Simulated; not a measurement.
## Ligand exchange: C2H2F2Si + SiH3(SnH3) → C2H4F2Si2 + SnH4

Gas-phase species: C2H2F2Si `C#C[SiH](F)F`, singlet; SiH3(SnH3), singlet; C2H4F2Si2 `F[SiH](F)C#C[SiH3]`, singlet; SnH4 `[SnH4]`, singlet. The partners trade H for SiH3: C–H and Sn–SiH3 bonds give way to C–SiH3 and Sn–H.

Shapes, held fixed at every level: PBE0-D4/def2-TZVP. Programs: an electronic-structure code. Electronic energies: no zero-point or thermal term.

```json
{"level": "HF/def2-SVP", "kind": "Hartree–Fock", "ΔE (kJ/mol)": "-14.4", "less CCSD(T)/def2-TZVPP": "-4.8"}
{"level": "SPW92/def2-TZVPP", "kind": "LDA", "ΔE (kJ/mol)": "-1.7", "less CCSD(T)/def2-TZVPP": "+7.9"}
{"level": "B3LYP-D4/def2-TZVPP", "kind": "global hybrid", "ΔE (kJ/mol)": "-8.5", "less CCSD(T)/def2-TZVPP": "+1.1"}
{"level": "BHLYP-D4/def2-TZVPP", "kind": "global hybrid", "ΔE (kJ/mol)": "-9.6", "less CCSD(T)/def2-TZVPP": "0.0"}
{"level": "B2PLYP/def2-TZVPP", "kind": "double hybrid", "ΔE (kJ/mol)": "-10.8", "less CCSD(T)/def2-TZVPP": "-1.2"}
{"level": "MP2/def2-SVP", "kind": "perturbation theory", "ΔE (kJ/mol)": "-12.8", "less CCSD(T)/def2-TZVPP": "-3.2"}
{"level": "MP2/def2-TZVPP", "kind": "perturbation theory", "ΔE (kJ/mol)": "-11.7", "less CCSD(T)/def2-TZVPP": "-2.1"}
{"level": "CCSD(T)/def2-TZVPP", "kind": "coupled cluster or CI", "ΔE (kJ/mol)": "-9.6", "less CCSD(T)/def2-TZVPP": "0.0"}
```

The highest level, CCSD(T)/def2-TZVPP, gives ΔE = -9.6 kJ/mol; the levels span -14.4 to -1.7. The column of differences is taken from that level and isn't an error. No measured value is set beside it here. For atoms past krypton def2 sets carry core potentials with scalar relativity. Outer-core shells of Sn are correlated, in sets that cover them unevenly.

Time and hardware: 27 timed runs behind this (inputs of 5 to 10 atoms) took 0.45 s to 3.3 min of wall time each (median 4 s), on 2 to 4 threads of AMD EPYC 7R13 or Arm Neoverse V2 (where recorded). Among them: CCSD(T)/def2-SVP single point (4 runs, 5 to 10 atoms), 0.6 to 6 s each on 2 to 4 threads; PBE0-D4/def2-TZVP vibrational analysis (3 runs, 5 to 8 atoms), 22 s to 2.1 min each on 2 threads. Each time covers all that its run computed. Some hosts were shared with other jobs. The program was a development build.
